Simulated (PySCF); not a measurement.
# Correlation energy of Md⁸⁷⁺ (mendelevium, charge +87)

[Ne] 3s2 3p2, high-spin 3P determinant. Computed with PySCF 2.14 in an uncontracted even-tempered set (16 s from 34 bohr⁻², ratio 2.5; 13 p from 44 bohr⁻², ratio 2.5; 4 d from 160 bohr⁻², ratio 2.7; 4 f from 250 bohr⁻², ratio 2.7), with scalar relativity by spin-free X2C-1e. Frozen: 1s2; 12 electrons correlated; the 18 highest virtual orbitals of each spin left out.

```csv
level,correlation energy (mhartree)
CCSD,-589.91
(T),-0.18
CCSD(T),-590.09
```

Diagnostics: T1 = 9.2e-05, D1 = 0.0004, largest double amplitude 0.013.

Question: Is a single reference adequate?

Answer: Yes, within this model without spin-orbit coupling: T1 lies below 0.03 and no double amplitude reaches 0.07.

At this charge the one-electron X2C treatment keeps the bare 1/r₁₂, with no two-electron picture change or Breit term. The effect here is smaller than on the frozen 1s shell; and a scalar Hamiltonian misses the large spin-orbit splitting of the p shells, which matters for ns² → np² pairs.

Spin-orbit coupling is strong in this species, so the high-spin LS determinant is a model state.
